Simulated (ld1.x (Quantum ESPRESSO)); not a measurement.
technetium: PAW pseudisation with LDA (PZ), scalar-relativistic reference atom.

ld1.x (Quantum ESPRESSO) 7.5 was run on this input:

```
&input
   title='Tc', zed=43., rel=1, dft='PZ', iswitch=3,
   config='[Kr] 4d5 5s2 5p0',
   nld=3, rlderiv=3.35, eminld=-5.0, emaxld=5.0, deld=0.02
 /
 &inputp
   pseudotype=3, lpaw=.true., tm=.true., lloc=-1, rcloc=0.40,
   nlcc=.true., new_core_ps=.true., rcore=0.35,
   which_augfun='BESSEL', rmatch_augfun=0.35,
   file_pseudopw='Tc.UPF', file_wfcaegen='ae.wfc', file_wfcncgen='nc.wfc', file_beta='beta', file_chi='chi', file_wfcusgen='us.wfc'
 /
6
5S  1  0   2.00   0.00  2.55  3.10  0.0
5S  1  0   0.00   0.30  2.55  3.10  0.0
4P  2  1   6.00   0.00  0.35  0.45  0.0
5P  3  1   0.00   0.00  0.35  0.45  0.0
4D  3  2   5.00   0.00  2.05  2.25  0.0
4D  3  2   0.00   0.20  2.05  2.25  0.0
 &test
   configts(1)='4p6 4d5 5s2 5p0'
 /
```

Command:

```bash
ld1.x < Tc.in > Tc.out
```

Output (shortened: banner, matrices, multipoles, cross overlaps and the repeated all-electron block are left out):

```
[... start of the log left out ...]
     s(2S/2S) =  1.000000  <r> =   0.1498  <r2> =    0.0264  r(max) =   0.1257
     s(2P/2P) =  1.000000  <r> =   0.1304  <r2> =    0.0208  r(max) =   0.1004
     s(3S/3S) =  1.000000  <r> =   0.4162  <r2> =    0.1984  r(max) =   0.3730
     s(3P/3P) =  1.000000  <r> =   0.4169  <r2> =    0.2023  r(max) =   0.3638
     s(4S/4S) =  1.000000  <r> =   1.0564  <r2> =    1.2658  r(max) =   0.9525
     s(4P/4P) =  1.000000  <r> =   1.1717  <r2> =    1.5756  r(max) =   1.0266
     s(3D/3D) =  1.000000  <r> =   0.3993  <r2> =    0.1914  r(max) =   0.3092
     s(4D/4D) =  1.000000  <r> =   1.7273  <r2> =    3.6789  r(max) =   1.2697
     s(5S/5S) =  1.000000  <r> =   3.2703  <r2> =   12.2750  r(max) =   2.7218
     s(5P/5P) =  1.000000  <r> =   4.6251  <r2> =   25.1409  r(max) =   3.6284

     ------------------------ End of All-electron run ------------------------

     --------------------- Generating PAW atomic setup --------------------

      Generating local potential from pseudized AE potential:
      Matching radius rcloc =   0.4000

      Local pseudo, rcloc= 0.402 Estimated cut-off energy=   147.30 Ry

      Computing core charge for nlcc:

       r > 0.35 : true rho core
      Core charge pseudized with two Bessel functions
      Integrated core pseudo-charge :  22.01
      Wfc-us  5S rcutus= 3.123  Estimated cut-off energy=     4.77 Ry
      Wfc-us  5S rcutus= 3.123  Estimated cut-off energy=     6.38 Ry
      Wfc-us  4P rcutus= 0.456  Estimated cut-off energy=   479.09 Ry
      l=   1 integral=    0.000011386 r(ikk)     0.516231425

 %%%%%%%%%%%%%%%%%%%%%%%%%%%%%%%%%%%%%%%%%%%%%%%%%%%%%%%%%%%%%%%%%%%%%%%%%%%%%%
     Error in routine compute_chi (1):
     chi too large beyond r_c
 %%%%%%%%%%%%%%%%%%%%%%%%%%%%%%%%%%%%%%%%%%%%%%%%%%%%%%%%%%%%%%%%%%%%%%%%%%%%%%

     stopping ...
```

The run stopped because the function χ = (ε − T − V_loc)φ does not vanish beyond the cutoff radius.

The run took about 0.55 s on one core of a shared server CPU.
